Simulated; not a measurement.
Reactions of C2H7AlS2, SMILES `C[CH2][Al]([SH])[SH]`.

Gas-phase electronic energies from the program, PBE0-D4/def2-TZVP geometries. CBS: MP2 limit from def2 TZ/QZ plus the TZ coupled-cluster correction, frozen cores. This one scheme is used for every species. Functionals use def2-TZVPP. For Br, K, Mg outer-core shells are correlated without core-valence functions, which leaves a few kJ/mol of doubt a bond. Scalar relativity is left out up to krypton. Each species was taken in one conformer, which may not be the lowest.

```
                                                                          reaction  ωB97M-V (kJ/mol)  B2PLYP (kJ/mol)  MP2/CBS(def2) (kJ/mol)  r2SCAN-D4 (kJ/mol)  CCSD(T)/CBS(def2) (kJ/mol)
                        `C[CH2][Al]([SH])[SH]` + HBr → `[SH][Al]([SH])[Br]` + `CC`              -166             -172                    -175                -170                        -170
                              `C[CH2][Al]([SH])[SH]` + H₂ → `[SH][AlH][SH]` + `CC`               -28              -36                     -20                 -26                         -27
                     `C[CH2][Al]([SH])[SH]` + CH₃OH → `C[CH2][Al]([SH])[O]C` + H₂S               -20              -24                     -16                 -18                         -18
                  `C[CH2][Al]([SH])[SH]` + `OC(O)F` → `CCOC(O)F` + `[SH][AlH][SH]`                65               63                      76                  66                          68
                         `C[CH2][Al]([SH])[SH]` + H₂ → `[CH3][Al]([SH])[SH]` + CH₄               -85              -91                     -80                 -86                         -83
                      `C[CH2][Al]([SH])[SH]` + CH₄ → `C[CH2][Al]([CH3])[SH]` + H₂S               118              122                     126                 124                         121
                                  `C[CH2][Al]([SH])[SH]` → `[SH][AlH][SH]` + `C=C`               143              129                     152                 149                         139
                        `C[CH2][Al]([SH])[SH]` + H₂O → `[OH][Al]([SH])[SH]` + `CC`              -139             -149                    -139                -143                        -138
`C[CH2][Al]([SH])[SH]` + `[NH2][Mg][OH]` → `C[O][Mg][NH2]` + `[CH3][Al]([SH])[SH]`                41               37                      50                  38                          44
            `C[CH2][Al]([SH])[SH]` + `[OH][K]` → `C[O][K]` + `[CH3][Al]([SH])[SH]`                33               30                      48                  29                          41
```

Largest T1 diagnostic: 0.012, for `C[O][K]`.

Wall times of runs on species here (2 to 15 atoms): PBE0-D4/def2-TZVPP single point (21 runs), 0.05 to 4.9 s each on 2 to 4 threads, plus one NVIDIA H100 GPU for 2 of the runs; r2SCAN-D4/def2-TZVPP single point (21 runs), 0.2 to 7 s each on 2 to 4 threads, plus one NVIDIA H100 GPU for 2 of the runs; B97M-V/def2-TZVPP single point (18 runs), 0.15 to 13 s each on 2 to 4 threads; CCSD(T)/def2-TZVPP single point (21 runs), 0.1 s to 3.9 min each on 2 to 4 threads, plus one NVIDIA H100 GPU for 3 of the runs; PBE0-D4/def2-TZVP relaxation (21 runs), 0.15 to 59 s each on 2 to 4 threads, plus one NVIDIA H100 GPU for 3 of the runs; PBE0-D4/def2-TZVP vibrational analysis (18 runs), 0.15 s to 3.8 min each on 2 to 4 threads. They ran on various AMD EPYC, Arm Neoverse and Intel Xeon processors (where recorded). Some hosts and some GPUs were shared, and the program was a development build.
